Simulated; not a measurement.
Consider the redistribution: `[F][Ga]([Cl])[GeH3]` + `F[B-]1(Cl)OC(C(F)(F)F)=CC(C(F)(F)F)=[O+]1` → `FC(F)(F)C1=CC(C(F)(F)F)=[O+][Ga-]([F])([Cl])[O]1` + `F[B](Cl)[GeH3]`.

Gas-phase electronic energies from the program, PBE0-D4/def2-TZVP geometries. CCSD(T)/CBS adds triple-zeta CCSD(T) − MP2 to the extrapolated MP2 energy (def2 sets, frozen cores). DFT in def2-TZVPP. B3LYP here is the variant with VWN-RPA as its local correlation; programs differ in this. HSE06 is defined as in plane-wave codes. For Ga, Ge outer-core shells are correlated without core-valence functions, which leaves a few kJ/mol of doubt a bond. Scalar relativity is left out up to krypton.

```
             level  ΔE (kJ/mol)  difference from CCSD(T)/CBS
           BLYP-D4         48.9                          6.9
        r2SCAN0-D4         48.9                          6.9
          BHLYP-D4         40.9                         -1.1
              PBE0         55.7                         13.7
             B3LYP         49.8                          7.8
           r2SCAN0         49.4                          7.4
             HSE06         56.1                         14.1
             BHLYP         44.0                          2.0
           LC-ωPBE         46.7                          4.7
       HF/def2-SVP         28.1                        -13.9
     CCSD/def2-SVP         35.2                         -6.8
     HF/def2-TZVPP         22.0                        -20.0
    MP2/def2-TZVPP         40.1                         -1.9
SCS-MP2/def2-TZVPP         33.5                         -8.5
CCSD(T)/def2-TZVPP         36.5                         -5.5
    MP2/def2-QZVPP         43.4                          1.4
       CCSD(T)/CBS         42.0                            0
```

Largest T1 diagnostic among the species: 0.015.

From BLYP to BHLYP (50 % exact exchange), in def2-TZVPP and without D4, ΔE moves by −7.6 kJ/mol. In def2-TZVPP, CCSD(T) changes the Hartree–Fock value by +14.5 kJ/mol (the triples alone add +1.3 kJ/mol) and MP2 changes it by +18.1 kJ/mol.

CCSD(T)/CBS has its own doubt, a few kJ/mol and more with outer-core shells, so smaller differences from it don't rank the levels.

Wall-clock times of runs on species here (7 to 17 atoms): BLYP-D4/def2-TZVPP single point (4 runs), 1.9 to 3 s each on 2 to 11 threads, plus one NVIDIA H100 GPU for 2 of the runs; LC-wPBE/def2-TZVPP single point (2 runs), 3.3 to 4.2 s each on 4 to 11 threads, plus one NVIDIA H100 GPU for one of the runs; MP2/def2-QZVPP single point (4 runs), 6 to 29 s each on 2 to 11 threads, plus one NVIDIA H100 GPU for 2 of the runs; PBE0-D4/def2-TZVP vibrational analysis (2 runs), 91 s to 2.8 min each on 2 to 4 threads. The processor was AMD EPYC 7R13 (where recorded). Some hosts were shared, and the program was a development build.
